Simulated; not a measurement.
All-electron atom: U3+ in [Rn] 5f3 (the NIST ground configuration).

Method: Dirac Kohn-Sham, PBEsol, spin-unpolarised, spherical densities, finite nucleus; open shells are shared between the two j in proportion to 2j + 1; Fermi nuclear charge, rms radius 5.8571 fm; computed with a radial shooting solver on a logarithmic mesh with Libxc functionals.

Energy parts (hartree):
part                       energy
total                 -28056.6212
kinetic                34301.8414
electron-nucleus      -72284.0277
Hartree                10396.4151
exchange-correlation    -470.8501

Orbitals (lengths in bohr, moments of r in powers of bohr; <r^-3> diverges for s and p1/2; r(90%) holds 90 % of the orbital's charge):
orbital	occ.	eigenvalue (hartree)	<r^-3>	r(90%)	<r^2>	small-component weight
1s1/2	2	-4249.375	-	0.0253	0.0002623	1.27e-01
2s1/2	2	-794.3892	-	0.0895	0.003862	3.00e-02
2p1/2	2	-766.9376	-	0.0775	0.002658	3.02e-02
2p3/2	4	-626.3822	35320	0.0910	0.003822	2.55e-02
3s1/2	2	-201.1441	-	0.217	0.02498	1.03e-02
3p1/2	2	-188.4631	-	0.209	0.02242	1.03e-02
3p3/2	4	-156.0832	8758	0.235	0.02854	8.89e-03
3d3/2	4	-135.6607	1559	0.210	0.02141	8.78e-03
3d5/2	6	-129.0863	1200	0.217	0.02304	8.44e-03
4s1/2	2	-51.84544	-	0.459	0.1159	3.73e-03
4p1/2	2	-46.09626	-	0.462	0.1155	3.64e-03
4p3/2	4	-37.65164	2309	0.513	0.1431	3.11e-03
4d3/2	4	-28.40289	385.5	0.521	0.1426	2.90e-03
4d5/2	6	-26.84890	288.7	0.537	0.1514	2.77e-03
4f5/2	6	-14.69220	71.16	0.546	0.1453	2.43e-03
4f7/2	8	-14.28737	66.60	0.554	0.1496	2.38e-03
5s1/2	2	-12.15752	-	0.943	0.4990	1.20e-03
5p1/2	2	-9.91903	-	0.989	0.5422	1.11e-03
5p3/2	4	-7.91825	544.9	1.10	0.6727	9.25e-04
5d3/2	4	-4.62468	74.91	1.26	0.8565	7.32e-04
5d5/2	6	-4.32809	55.30	1.31	0.9132	6.92e-04
5f5/2	1.28571	-0.95765	6.000	2.24	2.366	3.08e-04
5f7/2	1.71429	-0.92542	5.475	2.30	2.486	2.95e-04
6s1/2	2	-2.57683	-	2.08	2.407	2.93e-04
6p1/2	2	-1.92447	-	2.33	2.980	2.37e-04
6p3/2	4	-1.58684	89.38	2.64	3.805	1.86e-04

The highest occupied level is 5f7/2 at -25.182 eV. For comparison, the ionisation energy in NIST's Atomic Spectra Database is 37 eV (measured). In exact Kohn-Sham theory the highest level is minus the ionisation energy, but local and semilocal functionals leave it too shallow, through self-interaction and a potential that decays too fast; potentials with the right tail come closer.

Beside tabulated values, note that spin-unpolarised runs miss the spin-polarisation part of the exchange energy of open shells.

Run time: the calculation behind this took 0.24 s of wall time on one thread (processor not recorded).
